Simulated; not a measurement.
`[CH3][Ge][O][SiH3]` + `N[SiH2][SiH](O)F` → `[OH][Ge][O][SiH3]` + `C[SiH](F)[SiH2]N`  (redistribution)

Program: an electronic-structure code. Geometries: PBE0-D4/def2-TZVP. ΔE: electronic, gas phase. CCSD(T)/CBS is the MP2 limit (def2-TZVPP, def2-QZVPP) plus CCSD(T) − MP2 in def2-TZVPP, frozen cores. DFT in def2-TZVPP. For Ge outer-core shells are correlated without core-valence functions, which leaves a few kJ/mol of doubt a bond. Scalar relativity is left out up to krypton. One conformer a species, not always the lowest.

```csv
species,PBE-D4 energy (Eh)
`[CH3][Ge][O][SiH3]`,-2482.93759
`N[SiH2][SiH](O)F`,-812.13828
`[OH][Ge][O][SiH3]`,-2518.89994
`C[SiH](F)[SiH2]N`,-776.18315
```

Work out ΔE.

ΔE = (-2518.89994) + (-776.18315) − (-2482.93759) − (-812.13828) = -0.00722 Eh = -19.0 kJ/mol. CCSD(T)/CBS gives -11.2 kJ/mol.

Largest T1 diagnostic among the species: 0.015.

From PBE to PBE0 (25 % exact exchange), in def2-TZVPP and without D4, ΔE moves by +3.7 kJ/mol.

Wall times of runs on species here: PBE0-D4/def2-TZVP vibrational analysis (3 runs), 82 s to 7.9 min each. They ran on 2 to 4 threads of Arm Neoverse V1 (where recorded). Some shared hosts; development build.
